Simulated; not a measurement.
Reactions of `C#CC(N)(F)S`.

Isolated molecules relaxed with PBE0-D4/def2-TZVP; ΔE leaves out vibrations. CBS: MP2 limit from def2 TZ/QZ plus the TZ coupled-cluster correction, frozen cores. This one scheme is used for every species, atoms too. No spin–orbit coupling; open shells (•) take unrestricted orbitals. Spin–orbit coupling would lower the free atoms: a little for C, F, S. One conformer a species, not always the lowest.

Question: Order these by ΔE at CCSD(T)/CBS, lowest first. (Best estimate.)
A. `C#CC(N)(F)S` + H₂ → `NC(F)S` + `C#C`
B. `C#CC(N)(F)S` + CH₄ → `C#CC(C)(N)S` + H–F
C. `C#CC(N)(F)S` → 3 C• + F• + 4 H• + N• + S•
D. `C#CC(N)(F)S` + H–F → `NC(F)(F)S` + `C#C`
E. `C#CC(N)(F)S` + `[F][AlH][F]` → `C#[C][Al]([F])[F]` + `NC(F)S`
F. `C#CC(N)(F)S` + `CCO` → `C#COCC` + `NC(F)S`

Answer: E (-0.98 eV), A (-0.57 eV), B (-0.41 eV), D (+0.09 eV), F (+0.48 eV), C (+40.55 eV).

Largest T1 diagnostic: 0.014, for `C#[C][Al]([F])[F]`.

Wall-clock times of runs on species here: PBE0-D4/def2-TZVP vibrational analysis (9 runs), 0.15 s to 2.3 min each. They ran on 2 threads of Arm Neoverse V2 (where recorded). Some shared hosts; development build.
